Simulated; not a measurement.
Calculated with an electronic-structure code (gas phase, PBE0-D4/def2-TZVP geometries, no zero-point term in ΔE). CBS: MP2 limit from def2 TZ/QZ plus the TZ coupled-cluster correction, frozen cores. This one scheme is used for every species. Functionals use def2-TZVPP. For Ga outer-core shells are correlated without core-valence functions, which leaves a few kJ/mol of doubt a bond. Scalar relativity is left out up to krypton. Each species was taken in one conformer, which may not be the lowest.

Reaction (cleavage of the Si–Ga bond): `[SiH3]C[SiH2][GaH2]` + NH₃ → `N[SiH2]C[SiH3]` + `[GaH3]`

```tsv
level	ΔE (kJ/mol)
LDA (SPW92)	-1.9
B2PLYP	-34.1
HF/def2-SVP	-63.5
CCSD/def2-SVP	-33.4
CCSD(T)/def2-SVP	-29.1
SCS-MP2/def2-QZVPP	-35.8
MP2/CBS(def2)	-25.6
CCSD/CBS(def2)	-26.8
```

Question: What does CCSD(T)/CBS give? (Best estimate.)

Answer: The calculation gave: -21.0 kJ/mol. The listed levels differ from it by 19.1, -13.1, -42.5, -12.4, -8.1, -14.8, -4.6, -5.8 kJ/mol.

Question: What do rigid-rotor, harmonic-oscillator terms from PBE0-D4/def2-TZVP frequencies (298.15 K, 1 bar) make of the CCSD(T)/CBS value? (An estimate is asked.)

Answer: Computed: ΔZPE = -9.6 kJ/mol, ΔH = -30.7 kJ/mol, ΔS = 17 J/(mol·K), ΔG = -35.9 kJ/mol. Modes under 50 cm⁻¹ make the entropy rough.

Largest T1 diagnostic among the species: 0.013.

In def2-TZVPP, CCSD(T) changes the Hartree–Fock value by +42.9 kJ/mol (the triples alone add +5.8 kJ/mol) and MP2 changes it by +38.2 kJ/mol. From BLYP to BHLYP (50 % exact exchange), in def2-TZVPP and without D4, ΔE moves by −13.3 kJ/mol. The D4 term adds +9.8 kJ/mol with B3LYP and +5.2 kJ/mol with PBE0; it sums over pairs of atoms, weighted by their polarisabilities, and B3LYP, whose exchange is more repulsive, gets the larger term.

CCSD(T)/CBS has its own doubt, a few kJ/mol and more with outer-core shells, so smaller differences from it don't rank the levels.

B3LYP here is the variant with VWN-RPA as its local correlation; programs differ in this.

Wall times of runs on species here (4 to 13 atoms): PBE0-D4/def2-TZVPP single point (4 runs), 0.46 to 6 s each on 2 to 4 threads; CCSD(T)/def2-SVP single point (4 runs), 0.51 to 9 s each on 2 to 4 threads; PBE0-D4/def2-TZVP relaxation (4 runs), 2.3 s to 1.9 min each on 2 to 4 threads; MP2/def2-QZVPP single point (2 runs), 21 to 49 s each on 4 threads; CCSD(T)/def2-TZVPP single point (4 runs), 1.6 s to 5 min each on 2 to 4 threads; PBE0-D4/def2-TZVP vibrational analysis (4 runs), 7.5 s to 4.1 min each on 2 to 4 threads. They ran on various AMD EPYC and Arm Neoverse processors (where recorded). Some hosts were shared, and the program was a development build.
